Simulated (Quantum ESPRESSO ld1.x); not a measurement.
Species: Th4+. Configuration: [Hg] 6p5 5f1 (not the ground configuration). Method: Dirac Kohn-Sham, PBE, spin-unpolarised, spherical densities, point nucleus; open shells fill j = l - 1/2 first; computed with ld1.x of Quantum ESPRESSO 7.5.

Normalised radial functions P(r) = r R(r) (large component), r in bohr:

```
   r/bohr * 5d3/2, o 6p3/2 (the largest magnitude, 1.21, reaches the edge; | marks zero, & curves that meet)
 0.001565                             &
 0.001808                             &
 0.002087                             &
  0.00243                             &
 0.002807                             &
 0.003267                             &
 0.003773                             &
 0.004358                             &
 0.005073                             &
 0.005859                             *o
 0.006766                             *o
 0.007877                             *o
 0.009097                             *o
  0.01059                             *o
  0.01223                             * o
  0.01413                             |*o
  0.01644                             |*o
  0.01899                             |* o
  0.02211                             | *o
  0.02553                             | *o
  0.02949                             |  *o
  0.03433                             |   &
  0.03964                             |  o *
  0.04578                             |  o  *
   0.0533                             | o     *
  0.06156                             o        *
  0.07166                            o|         *
  0.08276                          o  |         *
  0.09558                         o   |         *
   0.1113                        o    |        *
   0.1285                        o    |     *
   0.1484                          o  | *
   0.1728                          * o|
   0.1995                     *       | o
   0.2323                *            |    o
   0.2683              *              |      o
   0.3098               *             |      o
   0.3607                   *         |   o
   0.4165                          *  o
   0.4849                        o    |      *
     0.56                    o        |              *
   0.6467                  o          |                     *
   0.7529                    o        |                          *
   0.8695                         o   |                          *
    1.004                             |  o                    *
    1.169                             |         o        *
     1.35                             |             * o
    1.572                             |        *         o
    1.815                             |    *             o
    2.096                             |  *             o
     2.44                             |*           o
    2.818                             *        o
    3.255                             *     o
    3.789                             *  o
    4.376                             *o
    5.095                             &
    5.884                             &
```

5d3/2: eigenvalue -125.06 eV, 2 radial nodes at r = 0.158, 0.436 bohr, <r> = 0.915 bohr, 90 % of the charge inside 1.34 bohr. 6p3/2: eigenvalue -51.846 eV, 4 radial nodes at r = 0.0640, 0.180, 0.416, 0.953 bohr, <r> = 1.88 bohr, 90 % of the charge inside 2.67 bohr.

Run time: the calculation behind this took 0.91 s of wall time on one thread (processor not recorded).
